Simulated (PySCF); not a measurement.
A calculated (HSE06, PySCF 2.14, cc-pVDZ-X2C, scalar relativity by spin-free X2C-1e) atom or ion has these occupied shells.

```csv
shell,electrons,orbital energy (eV),"rms radius, mean of both spins (bohr)"
1s α,1,-138411.5,0.0136
1s β,1,-138411.5,0.0136
2s α,1,-26673.9,0.0552
2s β,1,-26673.9,0.0552
2p α,3,-21793.9,0.0531
2p β,3,-21793.8,0.0531
3s α,1,-6919.5,0.141
3s β,1,-6919.0,0.141
3p α,3,-5577.3,0.148
3p β,3,-5576.7,0.148
3d α,5,-4437.7,0.136
3d β,5,-4437.2,0.136
4s α,1,-1852.7,0.302
4s β,1,-1852.4,0.302
4p α,3,-1410.9,0.327
4p β,3,-1410.6,0.327
4d α,5,-980.07,0.342
4d β,5,-979.76,0.342
4f α,7,-555.98,0.334
4f β,7,-555.40,0.334
5s α,1,-432.62,0.614
5s β,1,-430.99,0.614
5p α,3,-290.29,0.692
5p β,3,-288.16,0.692
5d α,5,-143.83,0.810
5d β,5,-141.00,0.810
6s α,1,-67.648,1.36
6s β,1,-65.618,1.36
6p α,3,-33.663,1.73
6p β,3,-32.165,1.73
5f α,7,-13.595,1.28
5f β,4,-11.930,1.28
7s α,1,-10.029,3.81
```

**Question.** Name the element and its charge.

**Answer.** Es⁺ (einsteinium, charge +1), in [Rn] 5f11 7s1, one real determinant.

The PySCF run behind this took 31 s (wall time) on one thread of Arm Neoverse V2. The host was shared with other jobs, which can slow a run. Work shared with other runs, such as the integrals, isn't counted.
